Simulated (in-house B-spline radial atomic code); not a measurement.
Checks on a self-consistent run for Sg VII (Sg6+), [Xe] 4f14 5d10 5f14 (5g9/2)1 6s2 (6p1/2)2 (6p3/2)3. Level of theory: Dirac-Hartree-Fock, average of the jj configuration, Fermi nucleus of rms radius 5.96664 fm; calculated with a radial B-spline atomic code at the basis-set limit.

| orbital | q | ε (Eh) | <1/r> | <r²> | small-component weight |
| --- | --- | --- | --- | --- | --- |
| 1s1/2 | 2 | -6106.85562 | 162.551 | 0.000170397 | 0.17902 |
| 2s1/2 | 2 | -1218.86253 | 42.6802 | 0.00244476 | 0.043542 |
| 2p1/2 | 2 | -1181.41603 | 42.861 | 0.00161812 | 0.043922 |
| 2p3/2 | 4 | -888.25791 | 26.9014 | 0.00276667 | 0.034523 |
| 3s1/2 | 2 | -327.07489 | 15.1741 | 0.0159897 | 0.015229 |
| 3p1/2 | 2 | -309.66990 | 15.124 | 0.0141221 | 0.015243 |
| 3p3/2 | 4 | -239.13547 | 10.892 | 0.0200786 | 0.012485 |
| 3d3/2 | 4 | -212.50116 | 10.7723 | 0.0148328 | 0.012341 |
| 3d5/2 | 6 | -199.72106 | 10.0666 | 0.0163695 | 0.011721 |
| 4s1/2 | 2 | -94.29081 | 6.47378 | 0.0723026 | 0.0057986 |
| 4p1/2 | 2 | -86.00697 | 6.37503 | 0.0708038 | 0.00571 |
| 4p3/2 | 4 | -66.16295 | 4.96545 | 0.0948537 | 0.004707 |
| 4d3/2 | 4 | -53.27970 | 4.78776 | 0.0912053 | 0.0044657 |
| 4d5/2 | 6 | -49.87915 | 4.53742 | 0.0983433 | 0.0042333 |
| 4f5/2 | 6 | -32.94138 | 4.30364 | 0.0862402 | 0.0038642 |
| 4f7/2 | 8 | -31.97730 | 4.21032 | 0.0894211 | 0.0037678 |
| 5s1/2 | 2 | -25.80215 | 2.93232 | 0.291223 | 0.0020491 |
| 5p1/2 | 2 | -22.18759 | 2.82207 | 0.306901 | 0.0019431 |
| 5p3/2 | 4 | -16.83221 | 2.28748 | 0.409145 | 0.0015524 |
| 5d3/2 | 4 | -11.49884 | 2.07315 | 0.478985 | 0.0013196 |
| 5d5/2 | 6 | -10.69684 | 1.97254 | 0.517737 | 0.0012323 |
| 5f5/2 | 6 | -4.48643 | 1.56449 | 0.802375 | 0.00081668 |
| 5f7/2 | 8 | -4.33800 | 1.52484 | 0.840816 | 0.00078269 |
| 5g9/2 | 1 | -0.99663 | 0.299152 | 15.5194 | 3.0357e-05 |
| 6s1/2 | 2 | -6.68273 | 1.2806 | 1.28513 | 0.0005685 |
| 6p1/2 | 2 | -5.39971 | 1.18351 | 1.47774 | 0.00049882 |
| 6p3/2 | 3 | -4.30321 | 0.964634 | 2.03287 | 0.00036422 |

Electron-electron repulsion V_ee = 13904.1068 hartree.

Question: What total energy follows from the eigenvalues?

Answer: The eigenvalues count the repulsion twice, so E = Σqε - V_ee = -26809.949 - 13904.107 = -40714.055 hartree; the run printed -40714.055.

Question: Does the Dirac virial theorem hold?

Answer: For a point nucleus E = -2c²Σq·w, with w the small-component weight. Here Σq·w = 1.0813 and c = 137.0360, so the ratio E/(-2c²Σq·w) is 1.002496; the finite nucleus accounts for the departure from 1.

Question: What diamagnetic shielding (Lamb formula) and susceptibility (Langevin formula) do the radii give?

Answer: σ = (α²/3)Σq<1/r> = 1033.38/(3·137.036²) = 18343 ppm, and χ = -0.79199×10⁻⁶·Σq<r²> = -39.37×10⁻⁶ cm³/mol with Σq<r²> = 49.711 bohr². Both are non-relativistic formulas without the paramagnetism of open shells; for so heavy an element the full relativistic shielding is larger by tens of per cent and can be twice as large.

The run behind this took 1.2 s on one thread (processor not recorded).
